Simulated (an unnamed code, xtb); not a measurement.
PBE against B3LYP (VWN5) for CH7Si2 (SMILES [SiH2]C[SiH3]), multiplicity 2. Each level is taken at its own relaxed geometries (xtb for GFN2-xTB; the unnamed code for the rest; where no basis is named, def2-TZVP; DFT functionals carry a dispersion term only where D3 is named).

The structure compared is the lowest at B3LYP (VWN5) among those that both levels reach and that pass the checks made (modes over 15 cm⁻¹, clear bonding, no singlet with degenerate open orbitals and, where defined, T1 under 0.022 for singlets or 0.03 for open shells and <S²> within 0.1 of the pure value). Its geometry at PBE:

```xyz
10

Si     1.0799     0.8979     1.2080
C     -0.4110    -0.1777     0.7883
Si    -0.5592    -0.5221    -1.0656
H      2.3608     0.2277     0.8054
H      0.9872     2.2370     0.5371
H     -0.3340    -1.1363     1.3250
H     -1.3307     0.3199     1.1339
H     -0.7017     0.7637    -1.8159
H     -1.7542    -1.3786    -1.3615
H      0.6630    -1.2313    -1.5549
```
Charge 0, spin multiplicity 2.

```
quantity                                                                                                                                GFN2-xTB    PBE  B3LYP (VWN5)
--------------------------------------------------------------------------------------------------------------------------------------  --------  -----  ------------
[SiH2]C[SiH3] (C1) above [SiH2]C[SiH3] (Cs) [another conformation, H–Si–C–Si torsions 56/64/65/173/176° against 60/61/180°] (kcal/mol)       0.3    1.2           [?]
mean C–H bond (Å)                                                                                                                          1.091  1.101           [?]
mean C–Si bond (Å)                                                                                                                         1.900  1.889           [?]
mean Si–H bond (Å)                                                                                                                         1.462  1.498           [?]
highest mode (cm⁻¹)                                                                                                                         2975   3039           [?]
harmonic zero-point energy (kcal/mol)                                                                                                      40.91  40.74           [?]
```

**Question.** Estimate the withheld B3LYP (VWN5) values from the levels shown.

**Answer.** 
- [SiH2]C[SiH3] (C1) above [SiH2]C[SiH3] (Cs) [another conformation, H–Si–C–Si torsions 56/64/65/173/176° against 60/61/180°] (kcal/mol), B3LYP (VWN5): 1.0
- mean C–H bond (Å), B3LYP (VWN5): 1.094
- mean C–Si bond (Å), B3LYP (VWN5): 1.885
- mean Si–H bond (Å), B3LYP (VWN5): 1.486
- highest mode (cm⁻¹), B3LYP (VWN5): 3078
- harmonic zero-point energy (kcal/mol), B3LYP (VWN5): 42.02

PBE − B3LYP (VWN5): [SiH2]C[SiH3] (C1) above [SiH2]C[SiH3] (Cs) [another conformation, H–Si–C–Si torsions 56/64/65/173/176° against 60/61/180°] (kcal/mol) +0.2; mean C–H bond (Å) +0.007; mean C–Si bond (Å) +0.004; mean Si–H bond (Å) +0.013; highest mode (cm⁻¹) -38; harmonic zero-point energy (kcal/mol) -1.28.

Energy differences are electronic, without zero-point terms. The ab initio and DFT runs are unrestricted. Only some starts were tried; other isomers or loose complexes may lie lower. Modes are matched by rank, not by symmetry. 

B3LYP (VWN5) is itself an approximate functional, so these are differences between two approximations. Differences are taken before rounding.
Like structures have the same bonds, angles within 12° and torsions within 30°; open shells and d-metal species must also agree within 0.045 Å and 12 % in the top mode, and such a diatomic may not be both longer by over 0.015 Å and stiffer by over 3 % at one level, to screen out the grossest mismatches of electronic state.
GFN2-xTB: This xTB method has no spin polarisation; the multiplicity only sets the occupations.
Bonds are judged by distance (1.2 times the sum of covalent radii, 1.32 for bridging hydrogen, 1.5 where pieces are held stiffly; atoms across a flat four-ring of two O, N, S or halogen bridges, and doubly bridged s-block atoms, are not joined).
